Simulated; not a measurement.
Reactions of CH7SSbSi (`SC[SiH2][SbH2]`).

Calculated with an electronic-structure code (gas phase, PBE0-D4/def2-TZVP geometries, no zero-point term in ΔE). CCSD(T)/CBS is the MP2 limit (def2-TZVPP, def2-QZVPP) plus CCSD(T) − MP2 in def2-TZVPP, frozen cores. This one scheme is used for every species. DFT in def2-TZVPP. def2 core potentials past Kr. For Sb outer-core shells are correlated without core-valence functions, which leaves a few kJ/mol of doubt a bond. Each species was taken in one conformer, which may not be the lowest.

```tsv
reaction	PBE0-D4 (kJ/mol)	ωB97M-V (kJ/mol)	B2PLYP (kJ/mol)	HF/CBS(def2) (kJ/mol)	CCSD(T)/CBS(def2) (kJ/mol)
`SC[SiH2][SbH2]` + H–F → `F[SiH2][SbH2]` + CH₃SH	-114	-125	-133	-158	-118
`SC[SiH2][SbH2]` + `CCC` → `C[CH](C)[SbH2]` + `[SiH3]CS`	77	67	69	73	65
`SC[SiH2][SbH2]` + `C#CO` → `C#C[O][SbH2]` + `[SiH3]CS`	32	19	12	2	22
`SC[SiH2][SbH2]` + H₂ → `[SiH3][SbH2]` + CH₃SH	-22	-23	-30	-55	-19
`SC[SiH2][SbH2]` + `[CH3][AlH2]` → `[CH3][AlH][SiH2][SbH2]` + CH₃SH	-46	-28	-27	-6	-34
`SC[SiH2][SbH2]` + `NBO` → `OBNCS` + `[SiH3][SbH2]`	67	69	68	67	72
```

Largest T1 diagnostic: 0.015, for `C#C[O][SbH2]`.

Wall times of runs on species here (2 to 13 atoms): PBE0-D4/def2-TZVPP single point (15 runs), 0.05 to 4.4 s each; PBE0-D4/def2-TZVP vibrational analysis (13 runs), 0.15 s to 3.7 min each. They ran on 2 to 4 threads of various AMD EPYC, Arm Neoverse and Intel Xeon processors (where recorded). Some hosts were shared, and the program was a development build.
